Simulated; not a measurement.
Frontier orbitals of C₃H₆B₂.

```xyz
11

B    -1.7870   -0.2597    1.0925
C    -0.4602   -0.1289    0.4201
C     0.8334    0.3022    0.4561
C     1.4906   -0.1877   -0.7997
B    -0.0436    0.0547   -1.0441
H    -2.0098   -1.1999    1.7984
H    -2.6650    0.5149    0.8483
H     1.2372    1.0599    1.1279
H     1.8101   -1.2237   -0.7261
H     2.2408    0.4426   -1.2749
H    -0.6465    0.6255   -1.8985
```

Total charge 0; spin multiplicity 1. The bonds changed during the relaxation, so this is another structure than the one it started from. The geometry is a stationary point of PBE0-D4/def2-TZVP. Basis def2-TZVPP.

| functional | HOMO (eV) | LUMO (eV) | gap (eV) |
| --- | --- | --- | --- |
| PBE | -6.55 | -2.56 | 3.99 |
| revPBE | -6.49 | -2.46 | 4.03 |
| PBE0 | -7.61 | -1.59 | 6.02 |
| r2SCAN0 | -7.71 | -1.38 | 6.33 |
| BHLYP | -8.52 | -0.55 | 7.97 |
| ωB97M-V | -9.77 | 0.34 | 10.11 |

A quarter of exact exchange (PBE0) shifts PBE's HOMO by −1.06 eV and its LUMO by +0.97 eV; full exchange at long range (ωB97M-V) shifts them by −3.22 and +2.90 eV. The gap opens from 3.99 to 10.11 eV, since occupied levels lose self-interaction and empty ones feel all the electrons. A positive LUMO is unbound and depends on the basis.

Wall times of runs on this molecule (11 atoms): PBE0-D4/def2-TZVPP single point, 3.9 s; B97M-V/def2-TZVPP single point, 15 s; wB97M-V/def2-TZVPP single point, 16 s; PBE0-D4/def2-TZVP relaxation, 45 s; PBE0-D4/def2-TZVP vibrational analysis, 4.1 min. They ran on 2 threads of Arm Neoverse V1. The hosts were shared, and the program was a development build.
